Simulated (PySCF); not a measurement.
Job file and geometry (Å, from GFN2-xTB) of an NMR shielding run on `FC1=C(CC[O][GeH3])C1`, C$_{5}$H$_{9}$FGeO, GIAO PBE0/pcSseg-1 NMR shielding, non-relativistic, gas phase in PySCF 2.14.0, density-fitted response routines; density fitting, a coarse starting grid and PySCF grid level 2 are the driver's defaults:

```
$ OMP_NUM_THREADS=1 python probes_run.py task.json out

{"job": {"kind": "nmr", "xc": "PBE0", "basis": "pcSseg-1"}, "charge": 0, "multiplicity": 1}
F      2.373341    -2.521270    -0.225449
C      2.393010    -1.245570     0.126109
C      1.768016    -0.144352     0.392733
C      0.558995     0.669797     0.557271
C     -0.706419    -0.109599     0.195379
O     -1.819769     0.710190     0.472176
Ge    -3.487708     0.379833     0.070047
C      3.295139    -0.120007     0.485804
H      0.483578     1.008064     1.595381
H      0.626286     1.564605    -0.068304
H     -0.677747    -0.390944    -0.864438
H     -0.750947    -1.031414     0.787953
H     -3.642299     0.269640    -1.422307
H     -4.125361     1.592794     0.645259
H     -3.938943    -0.899891     0.717739
H      3.772143    -0.099194     1.460012
H      3.871687     0.379347    -0.285813
```

Question: What does the program print?

Answer: 
```
coarse grid: 66048 points
cycle   1  E = -2446.8295619051  dE =  5.611e-01  |g| = 1.143e+00  |ddm| = 3.869e+00
cycle   2  E = -2446.5785420309  dE =  2.510e-01  |g| = 1.596e+00  |ddm| = 1.997e+00
cycle   3  E = -2446.9616814270  dE = -3.831e-01  |g| = 2.884e-01  |ddm| = 1.572e+00
cycle   4  E = -2446.9762899842  dE = -1.461e-02  |g| = 7.452e-02  |ddm| = 2.818e-01
cycle   5  E = -2446.9768882735  dE = -5.983e-04  |g| = 1.873e-02  |ddm| = 6.083e-02
cycle   6  E = -2446.9769353756  dE = -4.710e-05  |g| = 9.261e-03  |ddm| = 2.101e-02
cycle   7  E = -2446.9769523409  dE = -1.697e-05  |g| = 1.779e-03  |ddm| = 9.348e-03
cycle   8  E = -2446.9769529963  dE = -6.554e-07  |g| = 6.390e-04  |ddm| = 2.485e-03
final grid: 140240 points
cycle   9  E = -2446.9769894441  dE =  1.134e-07  |g| = 1.025e-03  |ddm| = 2.044e-03
cycle  10  E = -2446.9769889884  dE =  4.557e-07  |g| = 1.750e-03  |ddm| = 2.553e-03
cycle  11  E = -2446.9769896634  dE = -6.750e-07  |g| = 1.669e-04  |ddm| = 1.677e-03
cycle  12  E = -2446.9769896690  dE = -5.613e-09  |g| = 1.543e-05  |ddm| = 1.435e-04
cycle  13  E = -2446.9769896690  dE = -2.910e-11  |g| = 4.091e-06  |ddm| = 1.669e-05
converged SCF energy = -2446.9769896690

GIAO shielding tensors (ppm)
atom      isotropic    diamagn.    paramagn.     s11        s22        s33       span
  0 F      329.196     473.476    -144.280    194.316    295.348    497.925    303.609
  1 C       35.021     251.176    -216.155    -95.200     59.379    140.883    236.083
  2 C      103.897     258.181    -154.284      7.930    144.605    159.155    151.225
  3 C      153.563     245.094     -91.531    139.886    145.101    175.703     35.817
  4 C      116.356     247.119    -130.763     81.947     99.229    167.892     85.945
  5 O      328.073     403.314     -75.241    299.861    322.520    361.838     61.977
  6 Ge    1405.159    2755.481   -1350.322   1278.540   1296.627   1640.311    361.771
  7 C      162.614     257.442     -94.828    130.359    151.347    206.135     75.776
  8 H       29.058      29.699      -0.641     24.777     28.877     33.521      8.744
  9 H       29.028      30.161      -1.133     24.772     28.813     33.501      8.729
 10 H       27.711      33.406      -5.695     22.374     28.160     32.599     10.225
 11 H       27.577      32.883      -5.306     22.025     27.861     32.843     10.819
 12 H       26.781      28.627      -1.846     20.232     22.605     37.506     17.274
 13 H       27.012      28.411      -1.399     19.750     22.936     38.349     18.599
 14 H       26.770      28.394      -1.624     20.211     22.537     37.562     17.351
 15 H       29.824      30.178      -0.354     24.696     27.515     37.262     12.566
 16 H       29.826      30.585      -0.759     24.682     27.547     37.250     12.568
```

Relativistic effects, spin–orbit coupling among them, are left out; they matter for Ge and for the light atoms bonded to it.

Size and cost of the density-fitted run: 205 basis functions, 86 s wall time on 1 thread of an Arm Neoverse N1, shared host; peak memory 0.89 GiB.
